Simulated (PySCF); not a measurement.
Species: C4H5Br.
SMILES with atom numbers: `[CH2:1]=[C:2]1[CH2:3][C@H:4]1[Br:5]` (hydrogens: H6, H7 on C1; H8, H9 on C3; H10 on C4)

Cartesian coordinates in Å at the PBE0-D3(BJ)/def2-SVP level; atoms count from 1:
```xyz
10
C4H5Br angstrom
C      2.3226    0.1334   -0.0814
C      1.0783   -0.1573   -0.4231
C     -0.0098   -1.1340   -0.5326
C     -0.2040    0.3227   -0.9154
Br    -1.2906    1.4690    0.1731
H      2.6975    1.1583   -0.1488
H      3.0037   -0.6386    0.2869
H     -0.0072   -1.8713   -1.3441
H     -0.4817   -1.4806    0.3938
H     -0.3199    0.5747   -1.9737
```

The closed-shell ground state was solved at several levels (PySCF, density fitting, gas phase). Relativistic effects, spin–orbit coupling among them, are left out although an element past zinc is present.

```
                       level  basis functions  total energy (Eh)  HOMO (eV)  LUMO (eV)  gap (eV)  dipole (D)
               PBE0/pcSseg-1              134         -2728.7347      -7.51      -0.94      6.57        1.81
             B3LYP/def2-SVPD              161         -2729.1318      -7.33      -1.28      6.05        1.87
B3LYP/pcJ-1 (pcSseg-1 on Br)              199         -2729.2846      -7.22      -1.11      6.11        1.74
```

What might KT2/pcSseg-2 (277 basis functions) give for the same quantities?

Total energy -2742.1677 Eh, HOMO -6.37 eV, LUMO -1.99 eV, gap 4.38 eV, dipole 1.85 D.

Over all these levels, which gives the widest orbital gap and which the narrowest?

PBE0/pcSseg-1 (global hybrid, 25 % exact exchange) has the widest, 6.57 eV, and KT2/pcSseg-2 (GGA) the narrowest, 4.38 eV. Functional and basis both differ between the two, so the spread mixes both effects.

How far do the dipole and the HOMO energy spread over the levels?

The dipole runs from 1.74 to 1.87 D (mean 1.82 D) and the HOMO from -7.51 to -6.37 eV.

Run times: 4 timed runs behind this (inputs of 10 atoms) took 20 s to 3.3 min of wall time each, on one thread (processor not recorded). For example: PBE0/pcSseg-1 NMR shielding, 20 s; KT2/pcSseg-2 NMR shielding, 75 s; TDDFT B3LYP/def2-SVPD, 3.3 min. This isn't a like-for-like benchmark.
